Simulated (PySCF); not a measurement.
ClGaH2S2. Atoms are numbered in the order given.

```xyz
6

Ga     0.0000     0.0000     0.0026
Cl     0.0000     0.0000    -2.1365
S      0.0000    -1.9553     0.9927
H      0.0000    -1.4284     2.2375
S      0.0000     1.9553     0.9927
H      0.0000     1.4284     2.2375
```
Charge 0, spin multiplicity 1.

Geometry: PBE0-D3(BJ)/def2-SVP. The values are those of a single conformer.

These are PySCF with PBE/def2-TZVP values and carry that method's errors.

ESP charges are fitted to the potential on shells at 1.4 to 2.0 van der Waals radii. Atomic charges (e):

```
atom     ESP fit  meta-Löwdin  Mulliken    IAO
----  ----------  -----------  --------  -----
Ga1   (withheld)         0.47      0.41   0.55
Cl2   (withheld)        -0.25     -0.23  -0.28
S3    (withheld)        -0.23     -0.25  -0.25
H4    (withheld)         0.12      0.16   0.11
S5    (withheld)        -0.23     -0.25  -0.25
H6    (withheld)         0.12      0.16   0.11
```

Task: Some entries are withheld; supply them. (Estimate from the structure and the level; the computed values follow.)

Result: 
- Ga1, ESP fit: 0.28
- Cl2, ESP fit: -0.12
- S3, ESP fit: -0.24
- H4, ESP fit: 0.16
- S5, ESP fit: -0.24
- H6, ESP fit: 0.16
